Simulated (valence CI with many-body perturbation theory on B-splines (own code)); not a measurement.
# Lr64+: fill in the table

Method: relativistic CI+MBPT: three valence electrons over a frozen Dirac-Fock core [Kr], a basis of 7 s, 7 p, 8 d, 6 f, 4 g, 1 h functions for each j, with the one-electron correlation potential Σ1 (screened to all orders), the two-electron term Σ2, the three-electron term Σ3, Breit, model QED; selected single and double excitations, second order for the rest, scaled by the run's own slope (own B-spline code, finite nucleus).

The last digits are not significant, and no measured levels were compared; by estimate large intervals hold to a few tenths of a per cent, small ones and those within an open d or f shell to about a per cent. Excitations out of the core, of the other parity, are not computed and may begin above about 219 eV (a cautious bound); beyond it only levels of the ground parity were kept, without lifetimes.

```csv
Level,E (cm⁻¹)
(4d3/2^3) J=3/2,0
(4d3/2^2 4d5/2) J=5/2 [a],803360
(4d3/2^2 4d5/2) J=3/2,?
(4d3/2^2 4d5/2) J=9/2,?
(4d3/2^2 4d5/2) J=7/2,858490
(4d3/2^2 4d5/2) J=1/2,858780
(4d3/2^2 4d5/2) J=5/2 [b],981450
(4d3/2 4d5/2^2) J=7/2 [a],1649900
(4d3/2 4d5/2^2) J=9/2,?
(4d3/2 4d5/2^2) J=3/2 [a],1698700
(4d3/2 4d5/2^2) J=1/2,1714600
(4d3/2 4d5/2^2) J=5/2 [a],?
(4d3/2 4d5/2^2) J=11/2,1724800
(4d3/2 4d5/2^2) J=7/2 [b],1766300
(4d3/2 4d5/2^2) J=5/2 [b],?
(4d3/2 4d5/2^2) J=3/2 [b],1871500
(4d5/2^3) J=9/2,2525200
(4d5/2^3) J=3/2,2589700
(4d5/2^3) J=5/2,?
```

Levels are named by their leading jj configuration (3d3/2^4 stands for four electrons in 3d with j = 3/2), which in mixed levels can hold well under half, so a name can repeat and another be missing. Letters in brackets count levels of one name in rising energy.

**Question.** The levels stand in rising order. What does the calculation give for the missing energies?

**Answer.** (4d3/2^2 4d5/2) J=3/2 830070; (4d3/2^2 4d5/2) J=9/2 855210; (4d3/2 4d5/2^2) J=9/2 1677900; (4d3/2 4d5/2^2) J=5/2 [a] 1714800; (4d3/2 4d5/2^2) J=5/2 [b] 1769500; (4d5/2^3) J=5/2 2638900.

The calculation behind this needed 28 s of wall time on one thread of Intel Xeon at 2.3 GHz. The host was shared with other jobs.
